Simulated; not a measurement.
Values are calculated unless marked as measured or tabulated.
The californium ion Cf76+, configuration [Ar] 3d4 (the NIST ground configuration).

Code: a radial shooting solver on a logarithmic mesh with Libxc functionals. Model: scalar-relativistic Kohn-Sham, LB94 model potential, spin-polarised, spherical densities, finite nucleus; open shells are filled with parallel spins first (spin-orbit coupling, left out, can overturn this in heavy ions); Fermi nuclear charge, rms radius 5.84 fm (estimated from 0.836 A^(1/3) + 0.57 fm).

Energy parts (hartree):
part                   energy
kinetic            32944.1042
electron-nucleus  -61658.0919
Hartree             2785.8618
(The LB94 potential has no energy functional, so no total or exchange-correlation energy is given.)

Orbitals (lengths in bohr, moments of r in powers of bohr; r(90%) holds 90 % of the orbital's charge):
| orbital | occ. | eigenvalue (hartree) | <r> | r(90%) | <r^4> | <r^2> |
|---|---|---|---|---|---|---|
| 1s up | 1 | -5225.543 | 0.01238 | 0.0231 | 1.380e-07 | 0.0002172 |
| 1s down | 1 | -5225.574 | 0.01238 | 0.0231 | 1.380e-07 | 0.0002172 |
| 2s up | 1 | -1184.668 | 0.05167 | 0.0809 | 0.00001783 | 0.003185 |
| 2s down | 1 | -1184.666 | 0.05164 | 0.0808 | 0.00001778 | 0.003181 |
| 2p up | 3 | -1004.322 | 0.04895 | 0.0801 | 0.00001717 | 0.002937 |
| 2p down | 3 | -1004.316 | 0.04892 | 0.0800 | 0.00001711 | 0.002933 |
| 3s up | 1 | -452.3268 | 0.1292 | 0.189 | 0.0005416 | 0.01910 |
| 3s down | 1 | -451.0278 | 0.1293 | 0.189 | 0.0005437 | 0.01913 |
| 3p up | 3 | -401.5626 | 0.1328 | 0.198 | 0.0006393 | 0.02045 |
| 3p down | 3 | -400.3171 | 0.1330 | 0.198 | 0.0006424 | 0.02049 |
| 3d up | 4 | -366.7107 | 0.1195 | 0.183 | 0.0004545 | 0.01650 |
| 3d down | 0 | -365.4882 | 0.1195 | 0.183 | 0.0004560 | 0.01652 |

The highest occupied level is 3d up at -9978.7 eV. The spin density at the nucleus is -24.8 e/bohr^3 (1s 72.5, 2s -613.8, 3s 516.5). The electron density at the nucleus is 1.143e+07 e/bohr^3 (large components only).

Time and hardware: the calculation behind this needed 0.18 s of wall time on one thread (processor not recorded).
